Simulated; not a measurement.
Pb2+, 80 electrons, occupied as [Hg]. All-electron calculation, Dirac Kohn-Sham, PBEsol, spin-unpolarised, spherical densities, finite nucleus; Fermi nuclear charge, rms radius 5.5012 fm. Program: a radial shooting solver on a logarithmic mesh with Libxc functionals.

X-ray form factor f0, the Fourier transform of the density (f0(0) = 80):

| sin(theta)/lambda (1/angstrom) | f0 (electrons) |
|---|---|
| 0.05 | 79.173 |
| 0.1 | 76.869 |
| 0.15 | 73.532 |
| 0.2 | 69.662 |
| 0.25 | 65.662 |
| 0.3 | 61.780 |
| 0.4 | 54.789 |
| 0.5 | 48.930 |
| 0.6 | 44.043 |
| 0.8 | 36.299 |
| 1 | 30.234 |
| 1.25 | 24.305 |
| 1.5 | 20.060 |
| 2 | 15.330 |

The run behind this took 0.16 s of wall time on one thread (processor not recorded).
